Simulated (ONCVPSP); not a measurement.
# Building the ONCV potential for titanium (Ti) (PBE, scalar-relativistic).

Ti, optimised norm-conserving Vanderbilt (ONCV), made with ONCVPSP 4.0.1 (PBE, scalar-relativistic). Core [Ne], reference 3s2 3p6 3d2 4s1 (charge +1). Waves: 3s+4s: rc 1.45 bohr, ncon 4, nbas 9, qcut 10.9 1/bohr, 3 projectors, debl 3.1 Ha; 3p: rc 1.35 bohr, ncon 3, nbas 5, qcut 8.3 1/bohr, 2 projectors, debl 1.9 Ha; 3d: rc 1.30 bohr, ncon 3, nbas 6, qcut 6.5 1/bohr, 2 projectors, debl 2.9 Ha. Local part: polynomial inside 1.25 bohr (lpopt 5, dvloc0 0 Ha). Core correction: Teter function, fcfact 5.5, rcfact 1.3.

All-electron outer shells of the reference configuration (PBE, scalar-relativistic, ld1.x):

```json
{"shell": "2p", "level (eV)": "-451.51", "outermost node (bohr)": "–", "outermost maximum (bohr)": "0.22"}
{"shell": "3s", "level (eV)": "-69.92", "outermost node (bohr)": "0.40", "outermost maximum (bohr)": "0.87"}
{"shell": "3p", "level (eV)": "-46.15", "outermost node (bohr)": "0.37", "outermost maximum (bohr)": "0.90"}
{"shell": "3d", "level (eV)": "-11.37", "outermost node (bohr)": "–", "outermost maximum (bohr)": "0.98"}
{"shell": "4s", "level (eV)": "-10.35", "outermost node (bohr)": "1.24", "outermost maximum (bohr)": "2.74"}
```

Task: Is a potential produced?

Result: No. ONCVPSP 4.0.1 stopped with "test_data: must have ncon+3 <= nbas <= ncon+5, l= 1": the input breaks a rule of the program on the basis size: nbas must lie between ncon + 3 and ncon + 5.

Run time: the ONCVPSP run behind this lasted 0.01 s of wall time on one thread (processor not recorded).
